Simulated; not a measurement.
`CB(C)[SiH3]` + `BNC=C` → `BN([SiH3])C=C` + `CBC` at 400 K and 1 bar (cleavage of the Si–B bond).

Program: an electronic-structure code. Geometries: PBE0-D4/def2-TZVP. ΔE: electronic, gas phase. CBS: MP2 limit from def2 TZ/QZ plus the TZ coupled-cluster correction, frozen cores. Each species was taken in one conformer, which may not be the lowest.

| species | CCSD(T)/CBS energy (Eh) | H − E (kJ/mol) | S (J/(mol·K)) |
| --- | --- | --- | --- |
| `CB(C)[SiH3]` | -395.38582 | 300.2 | 394.9 |
| `BNC=C` | -159.21916 | 239.1 | 310.6 |
| `BN([SiH3])C=C` | -449.51164 | 287.7 | 370.1 |
| `CBC` | -105.11307 | 246.9 | 312.0 |

H − E and S are ideal-gas, rigid-rotor, harmonic terms from PBE0-D4/def2-TZVP, for one conformer and one mirror image of each species. 1 Eh = 2625.50 kJ/mol, R = 8.31446 J/(mol·K).

By hand: ΔE, ΔH, ΔS and ΔG.

ΔE = (-449.51164) + (-105.11307) − (-395.38582) − (-159.21916) = -0.01973 Eh = -51.8 kJ/mol. Δ(H − E) = 287.7 + 246.9 − 300.2 − 239.1 = -4.7, so ΔH = -56.5 kJ/mol. ΔS = 370.1 + 312.0 − 394.9 − 310.6 = -23.4 J/(mol·K). ΔG = -56.5 − 400 × (-23.4)/1000 = -47.1 kJ/mol.

By hand: the equilibrium constant, and the temperature at which ΔG would vanish if ΔH and ΔS stayed fixed.

log₁₀ K = −ΔG/(RT ln 10) = 6.2. ΔG = 0 at ΔH/ΔS = 2415 K.

ΔH outweighs TΔS. A doubt of 5 kJ/mol in ΔE shifts log₁₀ K by 0.7 here. Other conformers and mirror images would add mixing entropy, several J/(mol·K) or more a flexible species. Modes under 60 cm⁻¹, often nearly free rotors, make the harmonic entropy too high. These are equilibria of isolated gas molecules and say nothing of rates. Largest T1 diagnostic: 0.013 (customary marks: 0.02 for closed shells, 0.045 for open ones).

Wall times of runs on species here (10 to 13 atoms): PBE0-D4/def2-TZVP relaxation (4 runs), 9 to 44 s each on 2 to 4 threads, plus one NVIDIA H100 GPU for one of the runs; PBE0-D4/def2-TZVP vibrational analysis (4 runs), 56 s to 1.8 min each on 2 to 4 threads, plus one NVIDIA H100 GPU for one of the runs. They ran on various AMD EPYC and Arm Neoverse processors (where recorded). Some hosts and some GPUs were shared with other jobs. The program was a development build.
